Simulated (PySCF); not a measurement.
Isomers of CH3B2N. Gas-phase values, no solvent. One relaxed conformer stands for each flexible species; it need not be the lowest. Strings in code marks are SMILES.

The vertical ionisation energy (Delta-SCF) from two functionals at the same geometries (PBE0-D3(BJ)/def2-TZVP), both in PySCF: PBE-D3(BJ)/def2-TZVP and ωB97X-D3(BJ)/def2-TZVP. Delta-SCF ions had no search for a lower state. 

```csv
species,ωB97X-D3(BJ)/def2-TZVP (eV)
`BBC#N`,11.66
`[H]/B=C\B=N`,9.26
`B1B=C1N`,8.84
`B(B=C)=N`,9.23
`[H]/B=C/N=B`,8.11
`NB1B=C1`,9.43
```

### Question
What does PBE-D3(BJ)/def2-TZVP give for each?

### Answer

- `BBC#N`: 11.00
- `[H]/B=C\B=N`: 8.96
- `B1B=C1N`: 8.78
- `B(B=C)=N`: 8.99
- `[H]/B=C/N=B`: 8.15
- `NB1B=C1`: 9.20
Over these rows, drawn at random from the members with no instability flagged (it was tested for open shells, ions and some series alone), PBE minus ωB97X-D3(BJ): mean -0.24 eV, from -0.66 eV to +0.03 eV.
